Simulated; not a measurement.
Values are calculated unless marked as measured or tabulated.
Sn+, 49 electrons, occupied as [Kr] 4d10 5s2 5p1.

Level of theory: Dirac Kohn-Sham, LDA (Slater exchange, Perdew-Wang correlation), spin-unpolarised, spherical densities, point nucleus; open shells fill j = l - 1/2 first (a radial shooting solver on a logarithmic mesh with Libxc functionals).

Energy parts (eV):
part                       energy
total                 -167987.222
kinetic                176845.767
electron-nucleus      -407549.900
Hartree                 67060.089
exchange-correlation    -4343.178

Orbitals (lengths in bohr, moments of r in powers of bohr):
| orbital | occ. | eigenvalue (eV) | <r^4> |
|---|---|---|---|
| 1s1/2 | 2 | -28969.00 | 3.416e-06 |
| 2s1/2 | 2 | -4379.622 | 0.0005931 |
| 2p1/2 | 2 | -4093.694 | 0.0003818 |
| 2p3/2 | 4 | -3863.387 | 0.0004487 |
| 3s1/2 | 2 | -851.0317 | 0.02665 |
| 3p1/2 | 2 | -734.7120 | 0.02582 |
| 3p3/2 | 4 | -692.6651 | 0.02931 |
| 3d3/2 | 4 | -486.2858 | 0.02501 |
| 3d5/2 | 6 | -477.5968 | 0.02603 |
| 4s1/2 | 2 | -141.4424 | 0.8598 |
| 4p1/2 | 2 | -102.6867 | 1.141 |
| 4p3/2 | 4 | -95.0319 | 1.313 |
| 4d3/2 | 4 | -34.3786 | 3.695 |
| 4d5/2 | 6 | -33.3272 | 3.915 |
| 5s1/2 | 2 | -18.0386 | 55.66 |
| 5p1/2 | 1 | -10.8362 | 131.6 |
| 5p3/2 | 0 | -10.2449 | 151.9 |

The highest occupied level is 5p1/2 at -10.836 eV. For comparison, the ionisation energy in NIST's Atomic Spectra Database is 14.633 eV (measured). In exact Kohn-Sham theory the highest level is minus the ionisation energy, but local and semilocal functionals leave it too shallow, through self-interaction and a potential that decays too fast; potentials with the right tail come closer.

Beside tabulated values, note that spin-unpolarised runs miss the spin-polarisation part of the exchange energy of open shells.

Time and hardware: the calculation behind this took 0.18 s of wall time on one thread (processor not recorded).
